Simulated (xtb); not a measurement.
C4H5, SMILES C=C[C]=C (connectivity only; charge and spin as stated), charge +1, multiplicity 1. All values are semi-empirical tight-binding results from xtb (GFN2-xTB unless named), good for trends rather than for accurate numbers. The structure is a stationary point at GFN2-xTB. The spin state was assumed, not searched. The isomer is the one that the SMILES or the coordinates give; other isomers of the formula were not compared. The values are those of a single conformer.

```yaml
point_group_as_xtb_finds_it: Cs
orbital_gap: 2.48 eV
zero_point_energy: 42.3 kcal/mol
G − E(el) at 298.15 K (modified RRHO): 25.5 kcal/mol
static polarisability (D4 model): 43.3 bohr³
solvation energy, GFN2-xTB/ALPB(water): -59.7 kcal/mol
solvation energy, GFN2-xTB/ALPB(thf): -55.1 kcal/mol
```

Computed IR lines (harmonic; lines under 4 % of the strongest left out, lines within 3 cm⁻¹ merged):
ν (cm⁻¹): 742 (w), 825 (m), 913 (w), 977 (w), 1065 (w), 1152 (m), 1341 (w), 1542 (m), 2023 (vs), 2957 (m), 2993 (s), 3069 (w) (against the strongest line: vs over 80 %, s over 45 %, m over 15 %, w over 4 %, vw less)
